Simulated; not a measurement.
A set of 12 reactions (ligand exchange), with CCSD(T)/CBS values in kJ/mol:

```csv
reaction,ΔE
`F[SiH](F)[S][GeH3]` + `CO[SiH](O)F` → `CO[SiH](F)[O][GeH3]` + `F[SiH](F)S`,14.4
`CBN(C)C` + H–F → `CBF` + `CNC`,4.9
`C[O][GeH2][AlH2]` + `BS` → `B[S][AlH2]` + `C[O][GeH3]`,-85.1
`BS[SiH2][SiH2]C` + `BNCC=C` → `BN(B)CC=C` + `C[SiH2][SiH2]S`,-4.5
`[SiH3]SS[SiH3]` + `C=C(O)F` → `C=C(F)O[SiH3]` + `[SiH3]SS`,-23.5
`CB(N)O` + `O[SiH3]` → `CB(N)O[SiH3]` + H₂O,-8.6
`C=C=[N][AlH2]` + `C[SiH2]BN` → `C[SiH2]B[NH][AlH2]` + `C=C=N`,49.3
`BC[SiH](F)Cl` + `BS` → `BSB` + `C[SiH](F)Cl`,-53.2
`C[SiH2]BBr` + HCl → `C[SiH2]BCl` + HBr,-2.1
`BCC[SiH3]` + `CNBN` → `BNBNC` + `CC[SiH3]`,-123.3
`O/C=[N]/[ZnH]` + `C[SiH2]N` → `C[SiH2][NH][ZnH]` + `N=CO`,-14.6
`BS[SiH2][SiH2]C` + `B[SeH]` → `B[Se][SiH2]C` + `BS[SiH3]`,-59.0
```

Program: an electronic-structure code. Geometries: PBE0-D4/def2-TZVP. ΔE: electronic, gas phase. CBS: MP2 limit from def2 TZ/QZ plus the TZ coupled-cluster correction, frozen cores. This one scheme is used for every species. DFT in def2-TZVPP. B3LYP here is the variant with VWN-RPA as its local correlation; programs differ in this. For Br, Ge, Se outer-core shells are correlated without core-valence functions, which leaves a few kJ/mol of doubt a bond. Scalar relativity is left out up to krypton. One conformer a species, not always the lowest.

(1) Give the mean, mean absolute and largest difference (level minus CCSD(T)/CBS, kJ/mol) for: PBE-D4, PBE0-D4, ωB97X-V, ωB97M-V, B2PLYP, r2SCAN, PBE0, B3LYP, HF/def2-TZVPP, MP2/def2-TZVPP, SCS-MP2/def2-TZVPP, CCSD/def2-TZVPP, CCSD(T)/def2-TZVPP, CCSD/CBS(def2). (Estimate.)

The largest T1 diagnostic in the set is 0.017, for `O/C=[N]/[ZnH]` (customary mark 0.02).

CCSD(T)/CBS is a level of theory with its own doubt, and the functionals carry their triple-zeta basis error, so these figures describe this set and don't rank the functionals.

Results:

(1) Computed: 
```tsv
level	mean	mean absolute	largest
PBE-D4	6.4	7.5	15.3
PBE0-D4	4.2	5.4	10.4
ωB97X-V	-0.6	3.8	-13.0
ωB97M-V	-0.5	2.7	-9.9
B2PLYP	-0.6	4.9	-13.5
r2SCAN	2.0	5.0	-13.1
PBE0	4.1	6.5	-9.9
B3LYP	0.3	7.5	-20.9
HF/def2-TZVPP	-7.6	11.8	-39.9
MP2/def2-TZVPP	-0.5	2.8	-7.8
SCS-MP2/def2-TZVPP	-2.5	4.2	-7.5
CCSD/def2-TZVPP	-1.6	3.2	-7.9
CCSD(T)/def2-TZVPP	-0.6	2.1	-5.1
CCSD/CBS(def2)	-1.0	1.5	-5.1
```

Wall-clock times of runs on species here (2 to 15 atoms): PBE-D4/def2-TZVPP single point (46 runs), 0.2 to 5.5 s each on 2 to 4 threads, plus one NVIDIA H100 GPU for one of the runs; wB97X-V/def2-TZVPP single point (46 runs), 0.4 to 16 s each on 2 to 4 threads, plus one NVIDIA H100 GPU for one of the runs; PBE0-D4/def2-TZVP relaxation (46 runs), 0.65 to 94 s each on 2 to 4 threads, plus one NVIDIA H100 GPU for 2 of the runs; PBE0-D4/def2-TZVP vibrational analysis (37 runs), 0.8 s to 3.9 min each on 2 to 4 threads, plus one NVIDIA H100 GPU for 2 of the runs. They ran on various AMD EPYC, Arm Neoverse and Intel Xeon processors (where recorded). Some hosts and some GPUs were shared, so the times are rough. The program was a development build.
